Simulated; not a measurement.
Reactions of `C#[C][SnH]([CH3])[Cl]`.

Calculated with an electronic-structure code (gas phase, PBE0-D4/def2-TZVP geometries, no zero-point term in ΔE). CCSD(T)/CBS is the MP2 limit (def2-TZVPP, def2-QZVPP) plus CCSD(T) − MP2 in def2-TZVPP, frozen cores. This one scheme is used for every species, atoms too. Open shells (•) are unrestricted, without spin–orbit coupling. Spin–orbit coupling would lower the free atoms: a little for C, Cl; strongly for Sn. Elements past krypton have def2 core potentials. For In, Se, Sn outer-core shells are correlated without core-valence functions, so the limit isn't a true one: a few kJ/mol of doubt a bond, and 10 to 20 or more in all where bonds break to atoms. Scalar relativity is left out up to krypton. One conformer a species, not always the lowest.

```csv
reaction,CCSD(T)/CBS(def2) (kcal/mol)
`C#[C][SnH]([CH3])[Cl]` + H₂ → `C#C` + `[CH3][SnH2][Cl]`,1.2
`C#[C][SnH]([CH3])[Cl]` + `[Cl][InH][SeH]` → `C[Se][InH][Cl]` + `C#[C][SnH2][Cl]`,11.5
`C#[C][SnH]([CH3])[Cl]` → `C#[C][SnH2][Cl]` + `[CH2]` (triplet),114.4
`C#[C][SnH]([CH3])[Cl]` → 3 C• + Cl• + 5 H• + Sn•,877.8
`C#[C][SnH]([CH3])[Cl]` + `NBO` → `CNBO` + `C#[C][SnH2][Cl]`,?
`C#[C][SnH]([CH3])[Cl]` → `C#C` + `[CH3][Sn][Cl]`,?
`C#[C][SnH]([CH3])[Cl]` + CH₄ → `C#[C][SnH]([CH3])[CH3]` + HCl,27.4
`C#[C][SnH]([CH3])[Cl]` + SiH₄ → `[CH3][SnH]([SiH3])[Cl]` + `C#C`,-1.9
`C#[C][SnH]([CH3])[Cl]` + `COC(=O)O` → `C#COC(=O)OC` + `[CH3][SnH2][Cl]`,36.3
`C#[C][SnH]([CH3])[Cl]` + H₂ → `C#[C][SnH2][CH3]` + HCl,?
```

Problem. Fill in the missing values. (Estimate.)

Solution. Computed: `C#[C][SnH]([CH3])[Cl]` + `NBO` → `CNBO` + `C#[C][SnH2][Cl]`: +18.8 kcal/mol; `C#[C][SnH]([CH3])[Cl]` → `C#C` + `[CH3][Sn][Cl]`: +10.6 kcal/mol; `C#[C][SnH]([CH3])[Cl]` + H₂ → `C#[C][SnH2][CH3]` + HCl: +19.7 kcal/mol.

Largest T1 diagnostic: 0.014, for `C#COC(=O)OC`.

Wall times of runs on species here (2 to 13 atoms): PBE0-D4/def2-TZVPP single point (19 runs), 0.05 to 8.5 s each on 2 to 4 threads, plus one NVIDIA H100 GPU for one of the runs; PBE0-D4/def2-TZVP vibrational analysis (17 runs), 0.15 s to 3 min each on 2 to 4 threads. They ran on various AMD EPYC, Arm Neoverse and Intel Xeon processors (where recorded). Some hosts and some GPUs were shared, so the times are rough. The program was a development build.
